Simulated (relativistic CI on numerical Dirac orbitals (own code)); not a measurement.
Level scheme of Sg⁵⁸⁺

Computed by Dirac-Coulomb-Breit CI, separate exchange-only KLI orbitals for each configuration, QED by a radiative potential, unscaled Slater integrals (own radial code, finite nucleus).

Configurations in the expansion (outside the closed core [Ar] 3d10): 4s²4p⁶4d¹⁰4f², 4s²4p⁶4d⁹4f³, 4s²4p⁵4d¹⁰4f³, 4s²4p⁶4d¹⁰4f5s, 4s²4p⁶4d¹⁰4f5p, 4s²4p⁶4d¹⁰5s², 4s4p⁶4d¹⁰4f³, 4s²4p⁶4d⁹4f²5s, 4s²4p⁶4d¹⁰5s5p, 4s²4p⁶4d¹⁰4f5d, 4s²4p⁶4d⁹4f5s², 4s²4p⁶4d⁹4f²5p, 4s²4p⁶4d¹⁰5s5d, 4s²4p⁶4d¹⁰5p², 4s²4p⁶4d¹⁰4f5f, 4p⁶4d¹⁰4f⁴. Levels of other configurations are missing.

The lowest level is 4s²4p⁶4d¹⁰4f² ³H4, with 78 % of that term; Hund's rules for 4s²4p⁶4d¹⁰4f² give ³H with J = 4, in agreement.

```csv
No.,Configuration,Term,J,E (eV),%,Next component (%),jj configuration (%)
1,4s²4p⁶4d¹⁰4f²,³H,4,0.000,78,19 ¹G,4f5/2^2 (100)
2,4s²4p⁶4d¹⁰4f²,³F,2,6.083,66,30 ¹D,4f5/2^2 (99)
3,4s²4p⁶4d¹⁰4f²,³P,0,22.140,70,30 ¹S,4f5/2^2 (98)
4,4s²4p⁶4d¹⁰4f²,³H,5,32.991,100,,4f5/2 4f7/2 (100)
5,4s²4p⁶4d¹⁰4f²,¹G,4,35.988,43,39 ³F,4f5/2 4f7/2 (100)
6,4s²4p⁶4d¹⁰4f²,³F,3,36.503,100,,4f5/2 4f7/2 (100)
7,4s²4p⁶4d¹⁰4f²,¹I,6,43.671,70,30 ³H,4f5/2 4f7/2 (96)
8,4s²4p⁶4d¹⁰4f²,³P,2,44.223,51,26 ³F,4f5/2 4f7/2 (98)
9,4s²4p⁶4d¹⁰4f²,³P,1,48.744,100,,4f5/2 4f7/2 (100)
10,4s²4p⁶4d¹⁰4f²,³H,6,69.776,70,30 ¹I,4f7/2^2 (96)
11,4s²4p⁶4d¹⁰4f²,³F,4,70.555,59,38 ¹G,4f7/2^2 (100)
12,4s²4p⁶4d¹⁰4f²,¹D,2,79.407,48,44 ³P,4f7/2^2 (99)
13,4s²4p⁶4d¹⁰4f²,¹S,0,95.722,70,30 ³P,4f7/2^2 (98)
14,4s²4p⁶4d⁹4f³,⁵H°,4,361.731,23,22 ³G°,4d5/2^5 4f5/2^3 (98)
15,4s²4p⁶4d⁹4f³,⁵H°,3,363.065,37,24 ³G°,4d5/2^5 4f5/2^3 (93)
16,4s²4p⁶4d⁹4f³,⁵G°,2,364.229,66,29 ³F°,4d5/2^5 4f5/2^3 (94)
17,4s²4p⁶4d⁹4f³,³H°,5,365.137,22,20 ⁵I°,4d5/2^5 4f5/2^3 (97)
18,4s²4p⁶4d⁹4f³,³L°,7,367.823,34,20 ³K°,4d5/2^5 4f5/2^3 (98)
19,4s²4p⁶4d⁹4f³,³K°,6,367.920,24,22 ³I°,4d5/2^5 4f5/2^3 (98)
20,4s²4p⁶4d⁹4f³,³D°,2,368.873,29,18 ³P°,4d5/2^5 4f5/2^3 (96)
21,4s²4p⁶4d⁹4f³,³P°,1,371.264,26,22 ⁵D°,4d5/2^5 4f5/2^3 (95)
22,4s²4p⁶4d⁹4f³,³G°,4,373.642,27,18 ³F°,4d5/2^5 4f5/2^3 (97)
23,4s²4p⁶4d⁹4f³,³F°,3,375.943,25,23 ³D°,4d5/2^5 4f5/2^3 (96)
24,4s²4p⁶4d⁹4f³,⁵D°,0,378.810,51,43 ³P°,4d5/2^5 4f5/2^3 (93)
25,4s²4p⁶4d⁹4f³,³F°,3,384.302,23,20 ⁵G°,4d5/2^5 4f5/2^3 (93)
26,4s²4p⁶4d⁹4f³,³H°,5,385.177,25,17 ³I°,4d5/2^5 4f5/2^3 (95)
27,4s²4p⁶4d⁹4f³,³P°,1,386.392,23,22 ⁵D°,4d5/2^5 4f5/2^3 (92)
28,4s²4p⁶4d⁹4f³,³D°,2,387.859,21,16 ⁵F°,4d5/2^5 4f5/2^3 (93)
29,4s²4p⁶4d⁹4f³,³G°,4,389.002,22,20 ³H°,4d5/2^5 4f5/2^3 (95)
30,4s²4p⁶4d⁹4f³,⁵H°,5,392.430,39,17 ⁵G°,4d5/2^5 4f5/2^2 4f7/2 (97)
31,4s²4p⁶4d⁹4f³,³F°,4,395.122,21,16 ⁵D°,4d5/2^5 4f5/2^2 4f7/2 (96)
32,4s²4p⁶4d⁹4f³,⁵I°,6,395.750,38,23 ⁵H°,4d5/2^5 4f5/2^2 4f7/2 (96)
33,4s²4p⁶4d⁹4f³,⁵D°,3,395.981,22,21 ⁵G°,4d5/2^5 4f5/2^2 4f7/2 (97)
34,4s²4p⁶4d⁹4f³,⁵L°,8,395.996,47,29 ³L°,4d5/2^5 4f5/2^2 4f7/2 (99)
35,4s²4p⁶4d⁹4f³,³H°,4,396.401,38,32 ⁵G°,4d5/2^5 4f5/2^2 4f7/2 (95)
36,4s²4p⁶4d⁹4f³,⁵G°,3,396.522,35,18 ³G°,4d5/2^5 4f5/2^2 4f7/2 (96)
37,4s²4p⁶4d⁹4f³,⁵K°,7,397.327,41,17 ³I°,4d5/2^5 4f5/2^2 4f7/2 (98)
38,4s²4p⁶4d⁹4f³,³I°,5,399.201,31,24 ³G°,4d5/2^5 4f5/2^2 4f7/2 (98)
39,4s²4p⁶4d⁹4f³,⁵D°,2,400.294,33,21 ⁵P°,4d5/2^5 4f5/2^2 4f7/2 (95)
40,4s²4p⁶4d⁹4f³,³F°,3,400.865,32,20 ³D°,4d5/2^5 4f5/2^2 4f7/2 (94)
41,4s²4p⁶4d⁹4f³,³H°,4,401.178,27,22 ¹G°,4d5/2^5 4f5/2^2 4f7/2 (96)
42,4s²4p⁶4d⁹4f³,³M°,9,401.455,34,21 ³L°,4d5/2^5 4f5/2^2 4f7/2 (97)
43,4s²4p⁶4d⁹4f³,⁵G°,5,401.708,30,20 ³H°,4d5/2^5 4f5/2^2 4f7/2 (95)
44,4s²4p⁶4d⁹4f³,³H°,6,401.842,31,26 ³K°,4d5/2^5 4f5/2^2 4f7/2 (98)
45,4s²4p⁶4d⁹4f³,³F°,2,402.443,27,15 ⁵S°,4d5/2^5 4f5/2^2 4f7/2 (97)
```

Energies count from the lowest computed level; ° marks odd parity. Filled j subshells are mostly left out of the jj labels.

The mean weight of the leading LS term, summed over parents, in these 45 levels is 43 %, and that of the leading jj configuration (from the same eigenvectors) 97 %, so jj coupling describes them better and the LS labels are nominal.

At this charge energies of transitions that change n are usually good to better than 1 %, and those within a shell (Δn = 0) to a few per cent.

LS names give the leading component of a level, which can be under half, so a name can repeat, a term be missing and a line seem to break the LS rules.

The calculation behind this took 1.6 s on one thread (processor not recorded).
